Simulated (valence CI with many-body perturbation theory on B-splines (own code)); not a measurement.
**Fr XVII in three bases**

Calculated by valence CI with perturbative core correlation (CI+MBPT): three valence electrons over a frozen Dirac-Fock core [Xe] 4f14, radial functions for each j: 7 s, 7 p, 8 d, 6 f, 4 g, 1 h, with the one-electron correlation potential Σ1 (screened to all orders), the two-electron term Σ2, the three-electron term Σ3, Breit, model QED; selected single and double excitations, second order for the rest, scaled by the run's own slope (own B-spline code, finite nucleus).

No measured levels were compared; by estimate terms of the open shell hold to 2 to 4 % of their energy, and close levels can change places. The list stops below the first excitations out of the core. Only levels of the ground parity were solved; by the run's estimate the other parity begins above the list, which can be wrong where configurations are misplaced.

The reference run has the lowest level (5d3/2^3) J=3/2 and an ionisation energy of 350.067 eV. Its largest variational space holds 6190 state functions.

Levels are named by their leading jj configuration (3d3/2^4 stands for four electrons in 3d with j = 3/2), which in mixed levels can hold well under half, so a name can repeat and another be missing. Letters in brackets count levels of one name in rising energy.

Changed runs:
A. basis 6 s, 6 p, 5 d, 5 f, 1 g
B. basis 5 s, 5 p, 4 d, 4 f

Excitation energies of the reference run in cm⁻¹, and shifts in cm⁻¹:

```
                    Level  Reference       A       B
(5d3/2^2 5d5/2) J=5/2 [a]      40647    -128    -376
    (5d3/2^2 5d5/2) J=3/2      50804     -41    +139
    (5d3/2^2 5d5/2) J=7/2      54850     -24    +107
    (5d3/2^2 5d5/2) J=9/2      57296     +45    +435
    (5d3/2^2 5d5/2) J=1/2      57940     -21    +291
(5d3/2^2 5d5/2) J=5/2 [b]      86118     +49    +522
(5d3/2 5d5/2^2) J=7/2 [a]      96407     -51    +3.5
    (5d3/2 5d5/2^2) J=9/2     102046     -63     +79
(5d3/2 5d5/2^2) J=3/2 [a]     109076    -0.5    +181
    (5d3/2 5d5/2^2) J=1/2     112930     +36    +544
   (5d3/2 5d5/2^2) J=11/2     116972     +73    +793
(5d3/2 5d5/2^2) J=5/2 [a]     118496     +74    +727
   Ionisation energy (eV)    350.067  -0.039  -0.096
```

Cost: 3 timed runs behind this needed 53 to 64 s of wall time each, on one thread of Arm Neoverse V1. The hosts were shared with other jobs.
